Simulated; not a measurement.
Reactions of `CCC(=O)CC(=O)CC`.

Gas-phase electronic energies from the program, PBE0-D4/def2-TZVP geometries. CCSD(T)/CBS adds triple-zeta CCSD(T) − MP2 to the extrapolated MP2 energy (def2 sets, frozen cores). This one scheme is used for every species, atoms too. For atomizations the MP2-based limit and the directly extrapolated one differ by several kJ/mol either way, and by 10 to 25 for some Ge, Se and Sn compounds, so smaller differences from it don't rank the levels. Open shells (•) are unrestricted, without spin–orbit coupling. Spin–orbit coupling would lower the free atoms: a little for C, O. def2 core potentials past Kr. For Mg, Te outer-core shells are correlated without core-valence functions, so the limit isn't a true one: a few kJ/mol of doubt a bond, and 10 to 20 or more in all where bonds break to atoms. Each species was taken in one conformer, which may not be the lowest.

Question: Order these by ΔE at CCSD(T)/CBS, lowest first. (An estimate is asked.)
A. `CCC(=O)CC(=O)CC` → `CCC(C(C)=O)C(C)=O`
B. `CCC(=O)CC(=O)CC` + `[OH][Mg][Cl]` → `C[O][Mg][Cl]` + `CCC(=O)CC(C)=O`
C. `CCC(=O)CC(=O)CC` → 7 C• + 12 H• + 2 O•
D. `CCC(=O)CC(=O)CC` + `CCO` → `CCOC(=O)CC` + `CCC(C)=O`
E. `CCC(=O)CC(=O)CC` + H₂O → `CCC(=O)O` + `CCC(C)=O`
F. `CCC(=O)CC(=O)CC` + `NC[TeH]` → `CNC[TeH]` + `CCC(=O)CC(C)=O`
G. `CCC(=O)CC(=O)CC` → `CCC(=O)/C=C(\O)CC`
H. `CCC(=O)CC(=O)CC` + CH₄ → `CCC(=O)CC(C)=O` + `CC`

Answer: D (-0.58 eV), E (-0.40 eV), G (-0.14 eV), A (0.00 eV), H (+0.12 eV), F (+0.29 eV), B (+0.64 eV), C (+92.20 eV).

Largest T1 diagnostic: 0.015, for `CCC(=O)/C=C(\O)CC`.

Wall times of runs on species here (3 to 21 atoms): PBE0-D4/def2-TZVP relaxation (15 runs), 0.8 to 57 s each on 2 to 5 threads, plus one NVIDIA H100 GPU for 5 of the runs; PBE0-D4/def2-TZVP vibrational analysis (10 runs), 0.8 s to 2.9 min each on 2 to 4 threads. They ran on various AMD EPYC, Arm Neoverse and Intel Xeon processors (where recorded). Some hosts and some GPUs were shared, and the program was a development build.
